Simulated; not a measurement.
The numbers below are computed, except where a source is named.
Zn+, configuration [Ar] 3d10 4s1 (the NIST ground configuration).

Code: a radial shooting solver on a logarithmic mesh with Libxc functionals. Model: scalar-relativistic Kohn-Sham, TASK exchange with Perdew-Wang LDA correlation, spin-polarised, spherical densities, finite nucleus; open shells are filled with parallel spins first; meta-GGA in the generalised Kohn-Sham scheme; Fermi nuclear charge, rms radius 3.9283 fm.

Energy parts (eV):
total: -48853.839
kinetic: 49615.586
electron-nucleus: -117492.655
Hartree: 20955.720
exchange-correlation: -1932.490

Orbitals (lengths in bohr, moments of r in powers of bohr; r(max) is where P^2 peaks):
| orbital | occ. | eigenvalue (eV) | r(max) |
|---|---|---|---|
| 1s up | 1 | -9564.929 | 0.03292 |
| 1s down | 1 | -9564.858 | 0.03292 |
| 2s down | 1 | -1180.333 | 0.1893 |
| 2s up | 1 | -1180.204 | 0.1893 |
| 2p down | 3 | -1023.618 | 0.1521 |
| 2p up | 3 | -1023.541 | 0.1521 |
| 3s down | 1 | -143.8502 | 0.5895 |
| 3s up | 1 | -143.7065 | 0.5895 |
| 3p down | 3 | -96.5497 | 0.5938 |
| 3p up | 3 | -96.4249 | 0.5939 |
| 3d up | 5 | -20.0539 | 0.5707 |
| 3d down | 5 | -19.8052 | 0.5690 |
| 4s up | 1 | -15.2830 | 1.997 |

The highest occupied level is 4s up at -15.283 eV. Summed over all electrons, <r^2> = 21.87 bohr^2, which gives a Langevin (diamagnetic) susceptibility term of -17.3 x 10^-6 cm^3/mol. The spin density at the nucleus is 12.94 e/bohr^3 (1s 0.15, 2s 0.25, 3s -0.11, 4s 12.66).

Empty levels of this run are not shown, since the potential may be unsettled where no density lies.

Timing: the calculation behind this took 0.29 s of wall time on one thread of Arm Neoverse N1. The host was shared with other jobs.
